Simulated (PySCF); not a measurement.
Work out the structure from these simulated measurements.

Formula: C5H6O2.

| Item | Value |
| --- | --- |
| Rotational structure | rotational constants A, B, C: 7.746, 2.023, 1.621 GHz [PBE0-D3(BJ)/def2-SVP] |
| Couplings | largest of the computed one-bond spin–spin couplings (means over like bonds): 13C–1H +216.6, 13C–1H +212.6, 13C–1H +183.1, 13C–1H +147.9 (×3), 13C–13C +98.2, 13C–13C +77.8, 13C–13C +64.5, 17O–13C +26.7 Hz [B3LYP/pcJ-1, spin–dipole term left out] |
| 1H NMR | chemical shifts (computed TMS as zero) by class: 7.27 (1 H), 7.16 (1 H), 6.24 (1 H), 3.66 (3 H) ppm [GIAO PBE0/pcSseg-1] |
| Dipole | 2.02 D [PBE0/pcSseg-1] |
| NMR, other nuclei | isotropic shieldings of nuclei other than C and H, by class: 53 (1 O), 277 (1 O) ppm [GIAO PBE0/pcSseg-1] |
| 13C NMR | chemical shifts (computed TMS as zero) by class: 155.1 (1 C), 144.5 (1 C), 128.9 (1 C), 102.9 (1 C), 56.2 (1 C) ppm [GIAO PBE0/pcSseg-1] |

The electronic properties come from PySCF, for the isolated species, density fitting. Levels stand in brackets. Isolated species at its PBE0-D3(BJ)/def2-SVP geometry (one conformer only). NMR classes are plain means over equivalent atoms (diastereotopic ones count apart unless rotation or inversion swaps them), as if these changed places fast.

Task: Give a SMILES that accounts for the data.

Result: Numbering: `[CH3:1][O:2][c:3]1[cH:4][cH:5][o:6][cH:7]1`. Its formula, C5H6O2, gives 3 degrees of unsaturation: 1 ring and 2 π bonds in the structure found (Kekulé form). 5 carbons fall into 5 classes; from least to most shielded: aromatic carbon bearing oxygen [C3] (155.1 ppm), aromatic CH next to a ring oxygen [C5] (144.5 ppm), aromatic CH next to a ring oxygen [C7] (128.9 ppm), aromatic CH carbon [C4] (102.9 ppm), methoxy carbon [C1] (56.2 ppm). Hydrogen classes from least to most shielded: 1 H on an aromatic CH next to a ring oxygen, C7 (7.27 ppm), 1 H on an aromatic CH next to a ring oxygen, C5 (7.16 ppm), 1 H on an aromatic CH carbon, C4 (6.24 ppm), 3 H on a methoxy carbon, C1 (3.66 ppm). The other shieldings belong to: 53 ppm, furan-type oxygen [O6]; 277 ppm, aryl ether oxygen [O2]. The couplings run between: +216.6 Hz, aromatic CH next to a ring oxygen [C7] and its hydrogen; +212.6 Hz, aromatic CH next to a ring oxygen [C5] and its hydrogen; +183.1 Hz, aromatic CH carbon [C4] and its hydrogen; +147.9 Hz, methoxy carbon [C1] and its hydrogen (with 2 like pairs); +98.2 Hz, aromatic carbon bearing oxygen [C3] and aromatic CH next to a ring oxygen [C7]; +77.8 Hz, aromatic CH carbon [C4] and aromatic CH next to a ring oxygen [C5]; +64.5 Hz, aromatic carbon bearing oxygen [C3] and aromatic CH carbon [C4]; +26.7 Hz, furan-type oxygen [O6] and aromatic CH next to a ring oxygen [C5]. The optimised geometry has point group Cs and is an asymmetric top. Structure: `COc1ccoc1`. Computed isomers that give other values at the same levels: `OCc1ccco1` (13C chemical shifts (computed TMS as zero) by class: 159.2 (1 C), 145.9 (1 C), 116.2 (1 C), 111.7 (1 C), 60.1 (1 C) ppm). The assignments are read from this structure; whether some other isomer fits the data as well wasn't checked.

Shape of the structure used: `[CH3:1][O:2][c:3]1[cH:4][cH:5][o:6][cH:7]1`: C1–O2–C3–C4 0°.

Wall-clock times with 13 atoms in the input: PBE0/pcSseg-1 NMR shielding (2 runs), 11 to 14 s each; B3LYP/pcJ-1 indirect spin-spin coupling, 28 s; PBE0-D3(BJ)/def2-SVP geometry optimisation, 69 s. They ran on one thread (processor not recorded). Each time covers all that its run computed.
